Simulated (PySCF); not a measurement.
The aim was a calculation of hydrogen peroxide (H$_{2}$O$_{2}$), singlet, at a GFN2-xTB geometry with WB97X/6-31G* run with PySCF.

Input for PySCF:
```python
from pyscf import gto, scf, dft

mol = gto.M(
    atom='''
O    -0.023120    0.709965   -0.012564
O     0.023120   -0.709965    0.012564
H     0.913898    0.942485   -0.032627
H    -0.913898   -0.942485    0.032627
''',
    basis='6-31g*',
    charge=0,
    spin=0,
    verbose=3,
)

mf = dft.RKS(mol)
mf.xc = 'wb97x'
mf.omega = 0
mf.kernel()
```

The log (banner, timings and long lists left out):

```
converged SCF energy = -163.797544742759
```

Problem. Diagnose this run.

Solution. mf.omega = 0 was set on a range-separated functional. The run ends without an error, but with the wrong result: -163.79754 Eh against -151.48890 Eh for the correct input (-12.31 Eh). Mend: drop the line.
```diff
 mf.xc = 'wb97x'
-mf.omega = 0
 mf.kernel()
```
